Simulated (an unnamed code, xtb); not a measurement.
## Two structures of AlGeH4Si

Structure a is a doublet given by its coordinates and structure b is a doublet given by its coordinates. Both are isolated molecules in the gas phase, relaxed with PBE0-D3(BJ)/def2-SVP.

a (Å):

```csv
atom,x (Å),y (Å),z (Å)
Al,1.3469,-0.6336,-2.3782
Ge,-0.1335,-0.2534,-0.4788
Si,1.5335,1.6032,-0.4412
H,1.2499,-1.2280,-0.4908
H,2.0886,1.7072,0.9451
H,2.7399,1.5417,-1.3506
H,0.8350,2.8785,-0.7897
```

Close contacts (Å): Al1–Ge2 2.44, Al1–Si3 2.96, Ge2–Si3 2.50, Al1–H4 1.98, Ge2–H4 1.69, Si3–H5 1.50, Si3–H6 1.51, Si3–H7 1.50.

b (Å):

| atom | x (Å) | y (Å) | z (Å) |
| --- | --- | --- | --- |
| Al | 0.7492 | -0.7081 | -0.8630 |
| Ge | 2.5392 | -0.1587 | -2.3763 |
| Si | 1.9081 | 1.6488 | -0.8043 |
| H | -0.4383 | -1.1448 | 0.1032 |
| H | 0.7374 | 1.1425 | 0.1094 |
| H | 2.9102 | 2.0413 | 0.2370 |
| H | 1.2833 | 2.8811 | -1.3821 |

Close contacts (Å): Al1–Ge2 2.41, Al1–Si3 2.63, Ge2–Si3 2.48, Al1–H4 1.59, Al1–H5 2.09, Si3–H5 1.57, Si3–H6 1.50, Si3–H7 1.50.

Which of the two would you expect CCSD(T)/def2-SVP electronic energies to favour?

Structure a; the calculation gives E(b) − E(a) = +0.120 eV.

The same difference at several levels:

| level | geometry | E(b) − E(a) (eV) | departure from the last row (eV) | job, with rough time for the two |
| --- | --- | --- | --- | --- |
| PBE0-D3(BJ)/def2-SVP | PBE0-D3(BJ)/def2-SVP | +0.083 | −0.037 | optimisation, 1.9 min |
| HF/def2-SVP | PBE0-D3(BJ)/def2-SVP | +0.039 | −0.081 | part of the CCSD(T) run |
| MP2/def2-SVP | PBE0-D3(BJ)/def2-SVP | +0.009 | −0.111 | part of the CCSD(T) run |
| CCSD(T)/def2-SVP | PBE0-D3(BJ)/def2-SVP | +0.120 |  | single point, 19 s |

MP2/def2-SVP finds them nearly level. The largest departure from CCSD(T)/def2-SVP is that of MP2/def2-SVP, 0.111 eV. Levels run at GFN2-xTB geometries aren't shown. MP2 in a larger basis moves the difference by +0.003 eV, a step that isn't added because spin contamination makes open-shell MP2 unreliable in this search.

With harmonic frequencies from PBE0-D3(BJ)/def2-SVP (ideal gas, rigid rotor, one conformer each, 298.15 K, 1 atm): the zero-point term adds −0.007 eV; ΔH is +0.112 and ΔG +0.130 eV.

Open shells are spin-unrestricted. The correlated steps freeze 19 core orbitals; the filled d shell of Ge is correlated, in a basis made for valence electrons. Mirror images aren't counted in ΔG. Run with the unnamed code; the last row on 2 threads of Arm Neoverse V2 on a shared host.
